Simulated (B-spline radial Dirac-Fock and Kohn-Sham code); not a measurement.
# Scattering functions of Te²⁻

System: tellurium as Te²⁻ in the configuration [Kr] 4d10 5s2 5p6, inside a Watson sphere of charge +2 and radius 2.21 Å (a model of the Madelung potential; inside it an electron's potential energy is lowered by 13.0 eV).

The computed values come from a radial atomic solver: relativistic Hartree-Fock (Dirac-Fock) wave functions, averaged over the configuration. f₀ is the Fourier transform of the spherical electron density, S the Waller-Hartree incoherent function, and s = sin θ/λ. The electron scattering factor follows from the Mott-Bethe formula f_e = 0.023934 Å⁻¹·(Z − f₀)/s².

```
s (Å⁻¹)      f₀       S  f_e (Å)
      0  54.000   0.000        –
   0.08  50.302   3.845    6.351
   0.09  49.518   4.507    7.333
   0.11  47.913   5.781    8.084
   0.13  46.329   6.996    8.032
   0.15  44.818   8.168    7.639
   0.18  42.735   9.850    6.844
   0.21  40.861  11.404    6.045
   0.25  38.609  13.230    5.128
    0.3  36.050  15.167    4.242
   0.36  33.218  17.180    3.469
   0.42  30.604  19.019    2.903
    0.5  27.485  21.317    2.347
   0.59  24.534  23.747    1.888
    0.7  21.722  26.503    1.479
   0.82  19.460  29.180    1.158
   0.98  17.238  32.120    0.866
   1.15  15.307  34.541    0.664
   1.37  13.012  36.977    0.497
   1.62  10.650  39.217    0.377
   1.91   8.468  41.366    0.286
   2.26   6.730  43.464    0.212
   2.67   5.596  45.388    0.156
```

f₀ starts at the number of electrons, 54, and has fallen to half at s ≈ 0.51 Å⁻¹. The sum of ⟨r²⟩ over the electrons is 94.10 bohr². For an ion f_e diverges as s goes to zero, because of the net charge.
